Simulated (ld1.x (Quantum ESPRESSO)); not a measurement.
# Building the ultrasoft potential for berkelium (PBE, scalar-relativistic).

ld1.x (Quantum ESPRESSO) 7.5 was run on this input:

```
&input
   title='Bk', zed=97., rel=1, dft='PBE', iswitch=3,
   config='[Rn] 5f8 6d1.5 7s1.5 7p0',
   nld=3, rlderiv=3.75, eminld=-6.0, emaxld=5.0, deld=0.02
 /
 &inputp
   pseudotype=3, tm=.true., lloc=-1, rcloc=1.90,
   nlcc=.true.,
   which_augfun='PSQ', rmatch_augfun_nc=.true.,
   file_pseudopw='Bk.UPF', file_wfcaegen='ae.wfc', file_wfcncgen='nc.wfc', file_beta='beta', file_chi='chi', file_wfcusgen='us.wfc'
 /
6
6S  1  0   2.00   0.00  1.95  2.15  0.0
7S  2  0   1.50   0.00  1.95  2.15  0.0
6P  2  1   6.00   0.00  3.25  3.45  0.0
7P  3  1   0.00   0.00  3.25  3.45  0.0
6D  3  2   1.50   0.00  2.80  3.35  0.0
6D  3  2   0.00   0.25  2.80  3.35  0.0
 &test
   configts(1)='6s2 6p6 6d1.5 7s1.5 7p0'
 /
```

Command:

```bash
ld1.x < Bk.in > Bk.out
```

Resulting log (shortened: banner, matrices, multipoles, cross overlaps and the repeated all-electron block are left out):

```
Program LD1 v.7.5
     --------------------------- All-electron run ----------------------------

     Bk
     scalar relativistic calculation

     atomic number is 97.00
     dft =PBE   lsd =0 sic =0 latt =0  beta=0.20 tr2=1.0E-14
     Exchange-correlation= PBE
                           (   1   4   3   4   0   0   0)
     mesh =1295 r(mesh) =  99.51307 a.u. xmin = -7.00 dx = 0.01250
     1 Ry =  13.60569312 eV, c = 137.03599908

     n l     nl                  e(Ry)          e(Ha)          e(eV)
     1 0     1S 1( 2.00)     -9729.5021     -4864.7510   -132376.6194
     2 0     2S 1( 2.00)     -1857.1681      -928.5841    -25268.0594
     2 1     2P 1( 6.00)     -1509.9309      -754.9654    -20543.6564
     3 0     3S 1( 2.00)      -477.0008      -238.5004     -6489.9270
     3 1     3P 1( 6.00)      -381.9138      -190.9569     -5196.2024
     4 0     4S 1( 2.00)      -125.4708       -62.7354     -1707.1167
     4 1     4P 1( 6.00)       -94.5146       -47.2573     -1285.9361
     3 2     3D 1(10.00)      -306.6792      -153.3396     -4172.5832
     5 0     5S 1( 2.00)       -28.7116       -14.3558      -390.6407
     5 1     5P 1( 6.00)       -18.9027        -9.4513      -257.1842
     4 2     4D 1(10.00)       -65.8833       -32.9416      -896.3879
     6 0     6S 1( 2.00)        -4.2398        -2.1199       -57.6855
     5 2     5D 1(10.00)        -9.2614        -4.6307      -126.0079
     4 3     4F 1(14.00)       -36.3833       -18.1916      -495.0195
     6 1     6P 1( 6.00)        -1.9243        -0.9622       -26.1820
     5 3     5F 1( 8.00)        -0.5291        -0.2646        -7.1990
     6 2     6D 1( 1.50)        -0.1269        -0.0634        -1.7264
     7 0     7S 1( 1.50)        -0.3293        -0.1647        -4.4805
     7 1     7P 1( 0.00)        -0.0795        -0.0397        -1.0811

     final scf error:  4.9E-15 reached in  34 iterations

     Etot =  -64154.487382 Ry,  -32077.243691 Ha, -872866.267776 eV

     Ekin =   77495.268886 Ry,   38747.634443 Ha, 1054376.846952 eV
     Encl = -164266.160185 Ry,  -82133.080093 Ha,-2234954.965975 eV
     Eh   =   23656.269883 Ry,   11828.134941 Ha,  321859.948462 eV
     Exc  =   -1039.865965 Ry,    -519.932983 Ha,  -14148.097215 eV

     normalization and overlap integrals

     s(1S/1S) =  1.000000  <r> =   0.0126  <r2> =    0.0002  r(max) =   0.0074
     s(2S/2S) =  1.000000  <r> =   0.0528  <r2> =    0.0033  r(max) =   0.0445
     s(2P/2P) =  1.000000  <r> =   0.0500  <r2> =    0.0031  r(max) =   0.0388
     s(3S/3S) =  1.000000  <r> =   0.1363  <r2> =    0.0213  r(max) =   0.1256
     s(3P/3P) =  1.000000  <r> =   0.1419  <r2> =    0.0234  r(max) =   0.1304
     s(4S/4S) =  1.000000  <r> =   0.2935  <r2> =    0.0972  r(max) =   0.2795
     s(4P/4P) =  1.000000  <r> =   0.3188  <r2> =    0.1153  r(max) =   0.3013
     s(3D/3D) =  1.000000  <r> =   0.1295  <r2> =    0.0196  r(max) =   0.1068
     s(5S/5S) =  1.000000  <r> =   0.6005  <r2> =    0.4029  r(max) =   0.5771
     s(5P/5P) =  1.000000  <r> =   0.6792  <r2> =    0.5175  r(max) =   0.6378
     s(4D/4D) =  1.000000  <r> =   0.3298  <r2> =    0.1250  r(max) =   0.3051
     s(6S/6S) =  1.000000  <r> =   1.3161  <r2> =    1.9357  r(max) =   1.2066
     s(5D/5D) =  1.000000  <r> =   0.7874  <r2> =    0.7037  r(max) =   0.7138
     s(4F/4F) =  1.000000  <r> =   0.3214  <r2> =    0.1203  r(max) =   0.2626
     s(6P/6P) =  1.000000  <r> =   1.6558  <r2> =    3.0936  r(max) =   1.4554
     s(5F/5F) =  1.000000  <r> =   1.1878  <r2> =    1.7450  r(max) =   0.8939
     s(6D/6D) =  1.000000  <r> =   3.2895  <r2> =   13.4567  r(max) =   2.2262
     s(7S/7S) =  1.000000  <r> =   3.8089  <r2> =   16.4966  r(max) =   3.1988
     s(7P/7P) =  1.000000  <r> =   6.0959  <r2> =   43.1397  r(max) =   4.8321

     ------------------------ End of All-electron run ------------------------

     --------------------- Generating US pseudopotential ---------------------

      Generating local potential from pseudized AE potential:
      Matching radius rcloc =   1.9000

      Local pseudo, rcloc= 1.916 Estimated cut-off energy=     6.90 Ry

      Computing core charge for nlcc:

       r > 1.18 : true rho core
       r < 1.18 : rho core = a sin(br)/r    a=  19.69  b=   2.23

      Integrated core pseudo-charge :  15.34
      Wfc-us  6S rcutus= 2.171  Estimated cut-off energy=    11.94 Ry
      Wfc-us  7S rcutus= 2.171  Estimated cut-off energy=    23.97 Ry
      Wfc-us  6P rcutus= 3.491  Estimated cut-off energy=     7.40 Ry
      Wfc-us  7P rcutus= 3.491  Estimated cut-off energy=    13.79 Ry
      Wfc-us  6D rcutus= 3.321  Estimated cut-off energy=    10.36 Ry
      Wfc-us  6D rcutus= 3.321  Estimated cut-off energy=    12.55 Ry

      Problem with multipole  5  2:  5  2 l3=  2     -0.0000157
      Problem with multipole  5  2:  5  2 l3=  4     -0.0001221

     Q pseudized with Bessel functions
     Expected ecutrho=      84.3192 due to l1=  2   l2=  2

     ------------------- End of pseudopotential generation -------------------

     Computing logarithmic derivative in   3.73990
     Computing logarithmic derivative in   3.73990
     Computing the partial wave expansion
     R is outside the sphere for l=    0 j= 0.00
     R is outside the sphere for l=    0 j= 0.00
     R is outside the sphere for l=    1 j= 0.00
     R is outside the sphere for l=    1 j= 0.00
     R is outside the sphere for l=    2 j= 0.00
     R is outside the sphere for l=    2 j= 0.00

     ---------------------- Testing the pseudopotential ----------------------

     Bk
     scalar relativistic calculation

     atomic number is 97.00   valence charge is 11.00
     dft =PBE   lsd =0 sic =0 latt =0  beta=0.20 tr2=1.0E-14
     mesh =1295 r(mesh) =  99.51307 xmin = -7.00 dx = 0.01250

     n l     nl             e AE (Ry)        e PS (Ry)    De AE-PS (Ry)
     1 0     6S   1( 2.00)       -4.23981       -4.23981        0.00000
     2 1     6P   1( 6.00)       -1.92434       -1.92434       -0.00000
     3 2     6D   1( 1.50)       -0.12688       -0.12688       -0.00001
     2 0     7S   1( 1.50)       -0.32931       -0.32930       -0.00001
     3 1     7P   1( 0.00)       -0.07946       -0.07946       -0.00000

     eps = 1.0E-15  iter = 11

     Etot =  -64154.487382 Ry,  -32077.243691 Ha, -872866.267776 eV
     Etotps =  -107.771656 Ry,     -53.885828 Ha,   -1466.308079 eV

     Ekin =      12.316847 Ry,       6.158424 Ha,     167.579242 eV
     Encl =    -175.036386 Ry,     -87.518193 Ha,   -2381.491347 eV
     Ehrt =      62.286251 Ry,      31.143126 Ha,     847.447619 eV
     Ecxc =     -42.608391 Ry,     -21.304196 Ha,    -579.716693 eV
     (Ecc =     -26.040397 Ry,     -13.020198 Ha,    -354.297648 eV)
     Epseu=      35.270022 Ry,      17.635011 Ha,     479.873100 eV

     ---------------------- End of pseudopotential test ----------------------
```

The ghost test of this file was not conclusive. Its overlap operator is not positive definite in a basis up to 400 Ry (lowest eigenvalue p -0.63), so the file is unfit for use: the generalised eigenproblem breaks down once the basis is large enough, and its test numbers describe a broken file.

Generation and configuration tests took about 2.8 s on one core of a shared server CPU.

Transferability test of the new file with ld1.x, input:

```
&input
   title='Bk', zed=97., rel=1, dft='PBE', iswitch=2,
   config='[Rn] 5f8 6d1.5 7s1.5 7p0'
 /
 &test
   file_pseudo='Bk.UPF', nconf=8,
   configts(1)='6s2 6p6 6d1.5 7s1.5 7p0',
   configts(2)='6s2 6p6 6d1 7s2 7p0',
   configts(3)='6s2 6p6 6d1 7s1 7p0',
   configts(4)='6s2 6p6 6d1 7s0 7p0',
   configts(5)='6s1 6p6 6d1 7s2 7p0',
   configts(6)='6s2 6p5 6d1 7s2 7p0',
   configts(7)='6s2 6p6 6d1 7s1.5 7p0',
   configts(8)='6s2 6p6 6d1 7s0 7p1'
 /
```

```bash
ld1.x < Bk.test.in > Bk.test.out
```

Pseudopotential blocks of its output, shortened (energy terms left out; the distinct warnings before each block abridged to one line each):

```
     ---------------------- Testing the pseudopotential ----------------------

     n l     nl             e AE (Ry)        e PS (Ry)    De AE-PS (Ry)
     1 0     6S   1( 2.00)       -4.23981       -4.23981        0.00000
     2 1     6P   1( 6.00)       -1.92434       -1.92434       -0.00000
     3 2     6D   1( 1.50)       -0.12688       -0.12688       -0.00001
     2 0     7S   1( 1.50)       -0.32931       -0.32930       -0.00001
     3 1     7P   1( 0.00)       -0.07946       -0.07946       -0.00000

     eps = 1.0E-15  iter = 11

     Etot =  -64154.487381 Ry,  -32077.243691 Ha, -872866.267775 eV
     Etotps =  -107.771656 Ry,     -53.885828 Ha,   -1466.308079 eV

     ---------------------- End of pseudopotential test ----------------------

          Warning: n=1, l=0 expected 0 nodes, found 1
     Warning: n=2, l=1 expected 0 nodes, found 2
     ---------------------- Testing the pseudopotential ----------------------

     n l     nl             e AE (Ry)        e PS (Ry)    De AE-PS (Ry)
     1 0     6S   1( 2.00)       -4.26894       -4.66604        0.39710  !
     2 1     6P   1( 6.00)       -1.95055       -2.22486        0.27431  !
     3 2     6D   1( 1.00)       -0.14029       -0.15046        0.01017  !
     2 0     7S   1( 2.00)       -0.33862       -0.35826        0.01964  !
     3 1     7P   1( 0.00)       -0.08141       -0.03650       -0.04490  !

     eps = 5.3E-15  iter = 25

     Etot =  -64154.587481 Ry,  -32077.293741 Ha, -872867.629701 eV
     Etotps =  -107.476274 Ry,     -53.738137 Ha,   -1462.289202 eV
     dEtot_ae =      -0.100100 Ry
     dEtot_ps =       0.295382 Ry,   Delta E=      -0.395482 Ry

     ---------------------- End of pseudopotential test ----------------------

          ---------------------- Testing the pseudopotential ----------------------

     n l     nl             e AE (Ry)        e PS (Ry)    De AE-PS (Ry)
     1 0     6S   1( 2.00)       -4.74725       -5.21601        0.46876  !
     2 1     6P   1( 6.00)       -2.42830       -2.76047        0.33217  !
     3 2     6D   1( 1.00)       -0.57190       -0.62437        0.05246  !
     2 0     7S   1( 1.00)       -0.73741       -0.80830        0.07089  !
     3 1     7P   1( 0.00)       -0.40498       -0.33658       -0.06840  !

     eps = 5.2E-15  iter = 17

     Etot =  -64154.054432 Ry,  -32077.027216 Ha, -872860.377202 eV
     Etotps =  -106.901068 Ry,     -53.450534 Ha,   -1454.463123 eV
     dEtot_ae =       0.432949 Ry
     dEtot_ps =       0.870588 Ry,   Delta E=      -0.437639 Ry

     ---------------------- End of pseudopotential test ----------------------

          BEWARE! Errors in PS-KS equations
     Warning: n=2, l=0 expected 1 nodes, found 3
     Warning: n=3, l=1 expected 1 nodes, found 4
     Warning: n=3, l=2 expected 0 nodes, found 1
     ---------------------- Testing the pseudopotential ----------------------

     n l     nl             e AE (Ry)        e PS (Ry)    De AE-PS (Ry)
     1 0     6S   1( 2.00)       -5.30475       -6.01262        0.70786  !
     2 1     6P   1( 6.00)       -2.98157       -3.50504        0.52347  !
     3 2     6D   1( 1.00)       -1.06981       -1.23639        0.16658  !
     2 0     7S   1( 0.00)       -1.18532       -1.18532        0.00000
     3 1     7P   1( 0.00)       -0.77997       -0.77997        0.00000

     eps = 2.1E-15  iter = 60

     Etot =  -64153.097462 Ry,  -32076.548731 Ha, -872847.356955 eV
     Etotps =   -60.332251 Ry,     -30.166126 Ha,    -820.862093 eV
     dEtot_ae =       1.389920 Ry
     dEtot_ps =      47.439405 Ry,   Delta E=     -46.049485 Ry

     ---------------------- End of pseudopotential test ----------------------
```

The test run then stopped with an error in chargeps: “negative rho”.
